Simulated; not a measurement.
The numbers below are computed, except where a source is named.
All-electron atom: Lv XVIII in [Rn] 5f(5/2: 6, 7/2: 7) (not the ground configuration). Level of theory: Dirac Kohn-Sham, relativistic LDA (MacDonald-Vosko exchange, VWN5 correlation), spin-unpolarised, spherical densities, finite nucleus; Fermi nuclear charge, rms radius 6.12 fm (estimated from 0.836 A^(1/3) + 0.57 fm) (a radial shooting solver on a logarithmic mesh with Libxc functionals). Some entries of the table are withheld. Estimate them.

| orbital | occ. | eigenvalue (eV) | <r^2> (bohr^2) | <1/r> (bohr^-1) |
|---|---|---|---|---|
| 1s1/2 | 2 | -209302.4 | 0.0001254 | 202.7 |
| 2s1/2 | 2 | -43565.27 | 0.001767 | 55.07 |
| 2p1/2 | 2 | -42607.85 | 0.001114 | 56.29 |
| 2p3/2 | 4 | -29573.69 | 0.002258 | 29.88 |
| 3s1/2 | 2 | -12025.53 | 0.01177 | 19.09 |
| 3p1/2 | 2 | -11531.61 | 0.01017 | 19.28 |
| 3p3/2 | 4 | -8352.897 | 0.01612 | 12.25 |
| 3d3/2 | 4 | -7558.153 | 0.01173 | (1) |
| 3d5/2 | 6 | -7036.530 | 0.01322 | (2) |
| 4s1/2 | 2 | -3729.645 | 0.05281 | 8.077 |
| 4p1/2 | 2 | -3480.319 | 0.05080 | 8.047 |
| 4p3/2 | 4 | -2561.451 | 0.07445 | 5.656 |
| 4d3/2 | 4 | -2169.739 | 0.07002 | 5.496 |
| 4d5/2 | 6 | -2026.271 | 0.07658 | 5.149 |
| 4f5/2 | 6 | -1510.716 | 0.06454 | 4.947 |
| 4f7/2 | 8 | -1467.741 | 0.06738 | 4.818 |
| 5s1/2 | 2 | -1236.064 | (3) | 3.755 |
| 5p1/2 | 2 | (4) | 0.2054 | 3.669 |
| 5p3/2 | 4 | (5) | 0.2949 | 2.744 |
| 5d3/2 | 4 | -677.7647 | (6) | 2.557 |
| 5d5/2 | 6 | -639.2329 | (7) | 2.414 |
| 6s1/2 | 2 | -482.8618 | 0.7387 | 1.774 |
| 6p1/2 | 2 | -436.4706 | 0.8011 | (8) |
| 5f5/2 | 6 | -434.3948 | 0.4319 | (9) |
| 5f7/2 | 7 | -425.2611 | 0.4492 | (10) |
| 6p3/2 | 4 | -361.9360 | 1.113 | (11) |

Answer. 
(1) 3d3/2 <1/r> (bohr^-1): 12.15
(2) 3d5/2 <1/r> (bohr^-1): 11.19
(3) 5s1/2 <r^2> (bohr^2): 0.2002
(4) 5p1/2 eigenvalue (eV): -1120.978
(5) 5p3/2 eigenvalue (eV): -847.0350
(6) 5d3/2 <r^2> (bohr^2): 0.3238
(7) 5d5/2 <r^2> (bohr^2): 0.3528
(8) 6p1/2 <1/r> (bohr^-1): 1.690
(9) 5f5/2 <1/r> (bohr^-1): 2.107
(10) 5f7/2 <1/r> (bohr^-1): 2.057
(11) 6p3/2 <1/r> (bohr^-1): 1.343

The calculation behind this took 0.24 s of wall time on one thread (processor not recorded).
